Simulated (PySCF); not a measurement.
## Spinor energies of Bh⁸⁵⁺ (bohrium, charge +85)

Start: [Ar] 3d4; 3d3/2 filled at m_j = -3/2, -1/2, +1/2, +3/2. Calculated with PySCF 2.14 in an uncontracted even-tempered set (14 s from 37 bohr⁻², ratio 2.8; 13 p from 48 bohr⁻², ratio 2.8; 8 d from 48 bohr⁻², ratio 2.8; 3 f from 150 bohr⁻², ratio 3): generalised Hartree-Fock with the X2C-1e Hamiltonian and a Gaussian nucleus; one run each with spin-orbit coupling (SO) switched off, then screened by Boettger's factors.

```
spinor shell  electrons  ε, spin-free (eV)  ε, screened SO (eV)  weight of nominal j (screened SO)  rms radius, screened SO (bohr)
       1s1/2          2          -177714.9            -177477.2                              1.000                          0.0118
       2s1/2          2           -41449.1             -41362.0                              1.000                          0.0481
       2p1/2          2           -33931.4             -40397.3                              1.000                          0.0396
       2p3/2          4           -33931.4             -31915.0                              1.000                          0.0510
       3s1/2          2           -15773.8             -15746.1                              1.000                           0.121
       3p1/2          2           -13651.7             -15370.4                              1.000                           0.113
       3p3/2          4           -13651.7             -13088.5                              1.000                           0.134
       3d3/2          4           -12406.1             -12628.1                              1.000                           0.113
```

```csv
quantity,spin-free,screened SO
E (hartree),-32470.64818,-32749.72476
M_J,0,0
⟨J²⟩,4.000,0.000
⟨L²⟩,6.000,2.747
⟨S²⟩,6.000,2.747
```

Breit and QED terms are absent; they matter most for the inner s and p1/2 levels.

Densities and radii are taken from the X2C orbitals without a picture-change correction, which distorts them close to the nucleus.

Without spin-orbit coupling the j labels of p, d and f shells carry no meaning; the spin-free column gives the mean over the occupied spinors of each nl shell, and its ⟨J²⟩ belongs to a mixture of degenerate components.

Timing: of two timed runs behind this, the shorter needed 5.2 s of wall time and the longer 10 s, on one thread of Intel Xeon Platinum 8375C. The hosts were shared, so the times are rough. Work shared with other runs, such as the integrals, isn't counted.
